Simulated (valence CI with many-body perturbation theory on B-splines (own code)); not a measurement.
Values are calculated unless marked as measured or tabulated.
## Hyperfine factors and g values of Sg LXXIII

Level of theory: relativistic CI+MBPT: six valence electrons over a frozen Dirac-Fock core [Ar] 3d10, radial functions for each j: 9 s, 9 p, 8 d, 6 f, 3 g, 1 h, with the one-electron correlation potential Σ1, the two-electron term Σ2, the three-electron term Σ3, Breit, model QED; selected CI, second order for the rest, scaled by the run's own slope (own B-spline code, finite nucleus).

The last digits are not significant, and no measured levels were compared; by estimate large intervals hold to a few tenths of a per cent, small ones and those within an open d or f shell to about a per cent. Among the levels kept, up to 700 cm⁻¹ of a level comes from second order outside the variational space, and about a tenth of that is noise between levels of different J, which matters for small intervals.

A/g_I is the dipole constant over the nuclear g factor μ/I (μ in nuclear magnetons, uniformly magnetised nucleus), B/Q the quadrupole constant per barn. Both hold the static response of the core; the bare values leave it out. Large factors of s and p1/2 electrons are usually good to 5 to 10 %; those of open d and f shells near neutrality can be off by tens of per cent, and small factors of p3/2, d and f electrons come from cancelling terms and can be off by a factor of two or in sign, in half-filled shells by more. B is blank for J = 1/2, where it vanishes, and for nearly pure S terms. Energies count from the lowest level. Levels with J = 0 are left out.

Levels are named by their leading jj configuration (3d3/2^4 stands for four electrons in 3d with j = 3/2), which in mixed levels can hold well under half, so a name can repeat and another be missing. Letters in brackets count levels of one name in rising energy.

| Level | E (Ry) | g | A/g_I (MHz) | A/g_I bare | B/Q (MHz/b) | B/Q bare |
| --- | --- | --- | --- | --- | --- | --- |
| (4s^2 4p1/2^2 4p3/2^2) J=2 | 0.000 | 1.325 | 237000 | 228000 | 22000 | 21500 |
| (4s^2 4p1/2^2 4p3/2 4d3/2) J=2 | 20.165 | 1.045 | 182000 | 178000 | -5870 | -5710 |
| (4s^2 4p1/2^2 4p3/2 4d3/2) J=1 | 20.660 | 1.080 | 177000 | 173000 | -255000 | -250000 |
| (4s^2 4p1/2^2 4p3/2 4d3/2) J=3 | 20.682 | 1.069 | 180000 | 176000 | 627000 | 615000 |
| (4s^2 4p1/2^2 4p3/2 4d5/2) J=4 | 29.758 | 1.243 | 116000 | 113000 | 620000 | 606000 |
| (4s^2 4p1/2^2 4p3/2 4d5/2) J=2 | 30.361 | 1.216 | 64400 | 64200 | -360000 | -352000 |
| (4s^2 4p1/2^2 4p3/2 4d5/2) J=3 | 31.552 | 1.215 | 101000 | 99100 | -55300 | -53800 |
| (4s^2 4p1/2^2 4p3/2 4d5/2) J=1 | 32.052 | 1.067 | -101000 | -92800 | 78200 | 76600 |
| (4s^2 4p1/2^2 4d3/2^2) J=2 | 40.735 | 0.772 | 126000 | 127000 | 1260 | 1230 |
| (4s^2 4p1/2 4p3/2^3) J=1 | 49.736 | 1.486 | -1070000 | -1050000 | -274000 | -268000 |
| (4s^2 4p1/2 4p3/2^3) J=2 | 50.152 | 1.141 | 1490000 | 1450000 | -561000 | -549000 |
| (4s^2 4p1/2^2 4d3/2 4d5/2) J=3 | 50.711 | 1.066 | 69700 | 70400 | 10400 | 9820 |
| (4s^2 4p1/2^2 4d3/2 4d5/2) J=4 | 50.936 | 1.034 | 81500 | 81800 | 260000 | 255000 |
| (4s^2 4p1/2^2 4d3/2 4d5/2) J=2 | 51.243 | 1.139 | 69400 | 69700 | -71600 | -71000 |
| (4s^2 4p1/2^2 4d3/2 4d5/2) J=1 | 51.589 | 1.498 | -14300 | -13800 | 32700 | 32200 |
| (4s^2 4p1/2^2 4p3/2 4f5/2) J=3 | 52.726 | 0.983 | 82300 | 81900 | -113000 | -112000 |
| (4s^2 4p1/2^2 4p3/2 4f5/2) J=2 | 53.195 | 0.922 | 85300 | 86200 | -359000 | -352000 |
| (4s^2 4p1/2^2 4p3/2 4f5/2) J=1 | 53.334 | 0.485 | -140000 | -128000 | 56900 | 54800 |
| (4s^2 4p1/2^2 4p3/2 4f5/2) J=4 | 53.813 | 1.064 | 97600 | 96700 | 411000 | 400000 |
| (4s^2 4p1/2^2 4p3/2 4f7/2) J=5 | 56.024 | 1.192 | 80700 | 79000 | 545000 | 528000 |
| (4s^2 4p1/2^2 4p3/2 4f7/2) J=3 | 56.055 | 1.143 | 15000 | 16700 | -432000 | -425000 |
| (4s^2 4p1/2^2 4p3/2 4f7/2) J=4 | 56.181 | 1.151 | 60300 | 59600 | -130000 | -131000 |
| (4s^2 4p1/2^2 4p3/2 4f7/2) J=2 | 56.999 | 1.043 | -91900 | -85000 | 152000 | 146000 |
| (4s^2 4p1/2^2 4d5/2^2) J=4 | 61.693 | 1.176 | 47300 | 47800 | 68300 | 66800 |
| (4s^2 4p1/2^2 4d5/2^2) J=2 | 61.966 | 1.187 | 43000 | 43800 | -42600 | -41800 |
| (4s 4p1/2^2 4p3/2^3) J=2 | 64.528 | 1.480 | 3430000 | 3340000 | -535000 | -523000 |
| (4s 4p1/2^2 4p3/2^3) J=1 | 66.032 | 1.173 | -2790000 | -2720000 | -237000 | -232000 |
| (4s^2 4p1/2 4p3/2^2 4d3/2) J=2 [a] | 69.335 | 1.026 | 781000 | 763000 | -266000 | -261000 |
| (4s^2 4p1/2 4p3/2^2 4d3/2) J=1 [a] | 69.372 | 1.018 | 609000 | 594000 | -63200 | -62300 |
| (4s^2 4p1/2 4p3/2^2 4d3/2) J=3 [a] | 69.805 | 1.056 | 719000 | 702000 | 25800 | 25700 |
| (4s^2 4p1/2 4p3/2^2 4d3/2) J=4 | 70.170 | 1.036 | 836000 | 816000 | 99700 | 98900 |
| (4s^2 4p1/2 4p3/2^2 4d3/2) J=2 [b] | 70.961 | 0.791 | 1330000 | 1300000 | 325000 | 319000 |
| (4s^2 4p1/2 4p3/2^2 4d3/2) J=3 [b] | 71.918 | 1.154 | -128000 | -126000 | 51900 | 51200 |
| (4s^2 4p1/2 4p3/2^2 4d3/2) J=2 [c] | 72.092 | 1.196 | 272000 | 264000 | -35700 | -35600 |
| (4s^2 4p1/2 4p3/2^2 4d3/2) J=1 [b] | 72.376 | 1.518 | 902000 | 874000 | 47800 | 46800 |

Time and hardware: the run behind this needed 17 min of wall time on one thread of Intel Xeon at 2.3 GHz. The host was shared with other jobs.
